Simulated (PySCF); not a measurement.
Geometry (Å), atoms numbered from 1 in this order:
```xyz
28

C     2.6176    1.2270    0.4765
C     2.2766   -0.2400    0.2740
C     1.0306   -0.4681   -0.5790
C     0.7847   -1.9462   -0.8721
N    -0.1107    0.2227    0.0079
C    -0.5278   -0.1974    1.3456
C    -2.0488   -0.1156    1.3126
C    -2.3136   -0.4306   -0.1580
N    -1.2349    0.2390   -0.8681
C    -1.5470    1.6004   -1.2513
H     3.5135    1.3517    1.1035
H     2.8129    1.7219   -0.4887
H     1.7816    1.7625    0.9489
H     3.1185   -0.7609   -0.2122
H     2.1471   -0.7386    1.2512
H     1.2011    0.0352   -1.5474
H    -0.1065   -2.0545   -1.5075
H     0.6346   -2.5323    0.0488
H     1.6413   -2.3868   -1.4055
H    -0.2149   -1.2361    1.5669
H    -0.0857    0.4465    2.1242
H    -2.5289   -0.8166    2.0103
H    -2.3958    0.8994    1.5621
H    -3.2916   -0.0859   -0.5230
H    -2.2576   -1.5203   -0.3293
H    -1.8385    2.2532   -0.4022
H    -2.3629    1.5943   -1.9907
H    -0.6636    2.0479   -1.7278
```

Geometry: PBE0-D3(BJ)/def2-SVP; GIAO absolute shieldings from PySCF 2.14, gas phase, non-relativistic, averaged over equivalent atoms.

At PBE0/pcSseg-1 (260 basis functions, 110 s wall time on 1 thread of an Arm Neoverse N1, shared host):
```csv
atoms,σ (ppm)
C3,124.7
C8,129.6
C10,138.3
C6,141.3
C2,153.6
C7,157.9
C1,170.9
C4,172.3
N5,148.4
N9,162.3
H16,28.43
H21,28.55
H25,28.62
H24,28.78
H20,28.89
H26/H27/H28,28.98
H23,29.09
H22,29.77
H14,30.11
H11/H12/H13,30.15
H15,30.28
H17/H18/H19,30.38
```

**Question.** Estimate the result of repeating the calculation with WP04/pcSseg-1.

**Answer.** 
| atoms | σ at WP04/pcSseg-1 | change |
| --- | --- | --- |
| C3 | 110.2 | -14.5 |
| C8 | 115.9 | -13.7 |
| C10 | 125.5 | -12.8 |
| C6 | 125.3 | -16.0 |
| C2 | 140.3 | -13.3 |
| C7 | 142.7 | -15.2 |
| C1 | 156.8 | -14.1 |
| C4 | 158.1 | -14.2 |
| N5 | 126.4 | -22.0 |
| N9 | 138.9 | -23.4 |
| H16 | 28.85 | +0.42 |
| H21 | 28.93 | +0.38 |
| H25 | 29.01 | +0.39 |
| H24 | 29.20 | +0.42 |
| H20 | 29.19 | +0.30 |
| H26/H27/H28 | 29.37 | +0.39 |
| H23 | 29.54 | +0.45 |
| H22 | 30.11 | +0.34 |
| H14 | 30.48 | +0.37 |
| H11/H12/H13 | 30.49 | +0.34 |
| H15 | 30.60 | +0.32 |
| H17/H18/H19 | 30.65 | +0.27 |

The largest change is at N9 (nitrogen bonded to O or N). Cost: 260 basis functions, 110 s wall time on 1 thread of an Arm Neoverse N1, shared host. The order of the carbon signals changes between the two levels.
